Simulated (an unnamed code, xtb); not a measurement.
**C3HB: which of two structures lies lower**

Structure a is a triplet given by its coordinates and structure b is `B=C=C=[C]`, a triplet. Both are isolated molecules in the gas phase, relaxed with PBE0-D4/def2-TZVP.

a (Å):

```xyz
5

C    -0.2127   -0.4581   -0.5128
C    -0.1191    0.8274    0.2126
C     0.0136   -0.3866    0.8388
B    -0.3679    0.8275   -1.2631
H    -0.5502    1.4074   -2.2672
```

Close contacts (Å): C1–C2 1.48, C1–C3 1.37, C1–B4 1.50, C2–C3 1.37, C2–B4 1.50, B4–H5 1.17.

b (Å):

```yaml
atoms:
  - { symbol: C, position_ang: [0.0000, 0.0000, -0.0095] }
  - { symbol: C, position_ang: [0.0000, 0.0000, -1.2930] }
  - { symbol: C, position_ang: [0.0000, 0.0000, -2.5975] }
  - { symbol: B, position_ang: [0.0000, 0.0000, 1.3648] }
  - { symbol: H, position_ang: [0.0000, 0.0000, 2.5351] }
```

Problem. Estimate E(b) − E(a) at the level CCSD(T)/def2-TZVPP.

Solution. Calculated at CCSD(T)/def2-TZVPP: E(b) − E(a) = −90.3 kJ/mol, so structure b lies lower.

How the difference moves with the method:

```
             level           geometry  E(b) − E(a) (kJ/mol)  departure from the last row (kJ/mol)  job, with rough time for the two
 PBE0-D4/def2-TZVP  PBE0-D4/def2-TZVP                   −84.3                                  +6.0                optimisation, 89 s
     HF/def2-TZVPP  PBE0-D4/def2-TZVP                  −121.7                                 −31.4           part of the CCSD(T) run
    MP2/def2-TZVPP  PBE0-D4/def2-TZVP                   −59.6                                 +30.7           part of the CCSD(T) run
CCSD(T)/def2-TZVPP  PBE0-D4/def2-TZVP                   −90.3                                                      single point, 93 s
```

The levels shown agree on the order. The largest departure from CCSD(T)/def2-TZVPP is that of HF/def2-TZVPP, 31.4 kJ/mol. At CCSD(T)/def2-TZVPP a singlet with the links of a lies below this triplet. Levels run at GFN2-xTB geometries aren't shown. The triplet state of b needn't be its ground state.

With harmonic frequencies from PBE0-D4/def2-TZVP (ideal gas, rigid rotor, one conformer each, 298.15 K, 1 atm): on the last row, ΔE + ΔZPE = −88.0, ΔH = −86.3, ΔG = −86.8 kJ/mol.

Open shells are spin-unrestricted. The correlated steps freeze 4 core orbitals. Run with the unnamed code; the last row on 2 threads of Intel(R) Xeon(R) Processor @ 2.50GHz (Skylake/Cascade Lake) on a shared host.

Timing: 10 timed runs behind this (inputs of 5 atoms), on 2 threads of Intel Xeon at 2.5 GHz (Skylake/Cascade Lake). The machines were shared, and the unnamed code was a development build.
